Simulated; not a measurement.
trans-Ni(MeOH)2(malonaldehydate)2 (C₈H₁₄NiO₆), relaxed as a triplet with UKS PBE-D4/def2-SVP, starting from the GFN2-xTB geometry. Force threshold 0.03 eV/Å.

Another isomer (triplet) lies 0.04 eV lower at PBE-D4/def2-SVP; other spin states weren't run for this one.

Start:

```xyz
29

C     1.6430   -2.5078    0.8857
C    -0.9709    2.3133   -1.8559
C    -0.7502    1.1051    2.9712
C    -2.0544    0.6139    3.0034
C    -2.6110   -0.1046    1.9463
C     0.4529   -1.0661   -2.4861
C     1.7354   -0.5199   -2.5486
C     2.2701    0.2515   -1.5160
Ni   -0.1745    0.0491    0.2563
O     0.3730   -1.9196    1.0998
O    -0.7936    2.0406   -0.4780
O     0.0924    1.0172    2.0575
O    -2.0839   -0.4348    0.8668
O    -0.3776   -0.9828   -1.5601
O     1.7340    0.5789   -0.4392
H    -0.3059   -2.4642    0.6762
H     1.6980   -3.4788    1.3892
H     2.3790   -1.8333    1.3190
H     1.8606   -2.6377   -0.1784
H    -0.0527    2.5659   -0.1430
H    -1.2728    3.3566   -1.9974
H    -1.7640    1.6562   -2.2070
H    -0.0628    2.1168   -2.4325
H    -0.4272    1.6497    3.8770
H    -2.6554    0.7970    3.8785
H    -3.6565   -0.4314    2.0949
H     0.1430   -1.6541   -3.3699
H     2.3344   -0.7001   -3.4258
H     3.2979    0.6234   -1.6839
```

```json
{"step": "1", "energy (eV)": "-61801.4263", "largest force component (eV/Å)": "1.555", "SCF passes": "31"}
{"step": "2", "energy (eV)": "-61801.7596", "largest force component (eV/Å)": "0.463", "SCF passes": "29"}
{"step": "3", "energy (eV)": "-61801.7691", "largest force component (eV/Å)": "0.600", "SCF passes": "25"}
{"step": "4", "energy (eV)": "-61801.7937", "largest force component (eV/Å)": "0.163", "SCF passes": "25"}
{"step": "5", "energy (eV)": "-61801.8000", "largest force component (eV/Å)": "0.054", "SCF passes": "25"}
{"step": "6", "energy (eV)": "-61801.8002", "largest force component (eV/Å)": "0.021", "SCF passes": "18"}
```

Force components are those of the run's own axes.

End:

```xyz
29

C     1.589   -2.408    0.822
C    -0.910    2.210   -1.812
C    -0.681    1.116    2.900
C    -1.991    0.592    2.918
C    -2.572   -0.150    1.868
C     0.382   -1.073   -2.404
C     1.671   -0.497   -2.454
C     2.225    0.298   -1.425
Ni   -0.178    0.051    0.260
O     0.304   -1.846    1.088
O    -0.768    1.980   -0.410
O     0.188    1.027    1.979
O    -2.052   -0.478    0.756
O    -0.479   -0.972   -1.477
O     1.697    0.610   -0.314
H    -0.382   -2.361    0.618
H     1.680   -3.419    1.276
H     2.334   -1.739    1.292
H     1.807   -2.470   -0.266
H     0.012    2.467   -0.075
H    -1.170    3.271   -2.015
H    -1.739    1.566   -2.158
H     0.007    1.938   -2.379
H    -0.366    1.685    3.813
H    -2.603    0.775    3.813
H    -3.624   -0.500    2.035
H     0.081   -1.690   -3.291
H     2.283   -0.679   -3.350
H     3.256    0.698   -1.610
```

By distances, no bond broke or formed. The bond that changes most is Ni9–O11, from 2.21 to 2.13 Å (atoms count from 1).

No frequencies were taken in this run, so the end may be a saddle point.

It took 19 s on 2 threads of AMD EPYC 7R13 on a shared host and a share (18 GiB) of an NVIDIA H100 80GB HBM3, peak host memory 0.99 GiB.
